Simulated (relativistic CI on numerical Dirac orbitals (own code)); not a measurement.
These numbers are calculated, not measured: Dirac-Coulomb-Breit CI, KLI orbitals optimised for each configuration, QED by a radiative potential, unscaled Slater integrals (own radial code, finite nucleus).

CI space (outside the closed core [Ar] 3d10): 4s²4p⁵, 4s²4p⁴4d, 4s4p⁶, 4s²4p⁴4f, 4s4p⁵4d, 4s4p⁵4f, 4s²4p³4d4f, 4s4p⁴4d², 4p⁶4d, 4p⁶4f, 4s4p⁴4f², 4s²4p⁴5s, 4p⁵4d4f, 4s²4p³4f5s, 4s²4p⁴5p, 4s4p⁴4d5s, 4p⁶5s, 4s²4p⁴5d, 4s4p⁵5s, 4s²4p⁴5f, 4s²4p⁴5g, 4s4p⁵5p, 4p⁵4f5s, 4s4p⁵5d, 4s²4p⁴6s, 4s4p⁵5f, 4s²4p⁴6p, 4s²4p³4d², 4s²4p²4d³, 4s²4p²4d²4f, 4s4p³4d³, 4s4p³4d²4f, 4s²4p²4d²5s, 4p⁵4d², 4p⁴4d³, 4p⁴4d²4f, 4p⁴4d²5s, 4p⁵4d5s, 4p⁴4d4f5s, 4p⁴4d5s², 4s²4p³5s², 4s²4p²4d5s², 4s²4p²4f5s², 4s4p³4d5s², 4s4p³4f5s². Double excitations out of closed p, d and f shells are left out; levels of such configurations are missing from the list, as are those of other unlisted configurations, and high levels can miss mixing partners. These lack a partner that the ground configuration has and come out too high: 4s²4p⁴5p, 4s²4p⁴5d, 4s4p⁵5s, 4s²4p⁴5f, 4s²4p⁴5g.

At this charge energies of transitions that change n are usually good to better than 1 %, and those within a shell (Δn = 0) to a few per cent.

Outline of the computed level scheme of Cf LXIV. Lowest level of each configuration: 4s²4p⁵ ²P°3/2 at 0.000 eV; 4s²4p⁴4d ⁴D3/2 at 237.945 eV; 4s²4p³4d² ⁴F°3/2 at 486.489 eV; 4s4p⁶ ²S1/2 at 611.022 eV; 4s²4p⁴4f ²F°5/2 at 615.471 eV.

Some strong electric-dipole decays among the lowest 45 levels: 4s4p⁶ ²S1/2 → 4s²4p⁵ ²P°3/2 (5.9e+12 s⁻¹); 4s²4p⁴4f ⁴G°9/2 → 4s²4p⁴4d ²F7/2 (3.2e+12 s⁻¹); 4s²4p⁴4d ²D5/2 → 4s²4p⁵ ²P°3/2 (2.4e+12 s⁻¹); 4s²4p⁴4f ⁴F°7/2 → 4s²4p⁴4d ⁴D5/2 (1.8e+12 s⁻¹); 4s²4p⁴4d ²P3/2 → 4s²4p⁵ ²P°3/2 (1.6e+12 s⁻¹); 4s²4p⁴4f ²F°5/2 → 4s²4p⁴4d ²D3/2 (1.6e+12 s⁻¹); 4s²4p⁴4f ²F°5/2 → 4s²4p⁴4d ⁴D3/2 (1.0e+12 s⁻¹); 4s²4p³4d² ²P°1/2 → 4s²4p⁴4d ²D3/2 (8.9e+11 s⁻¹).

LS names give the leading component of a level, which can be under half, so a name can repeat, a term be missing and a line seem to break the LS rules.

The calculation behind this took 15 s of wall time on one thread of Intel Xeon 6975P-C (Granite Rapids). The host was shared with other jobs.
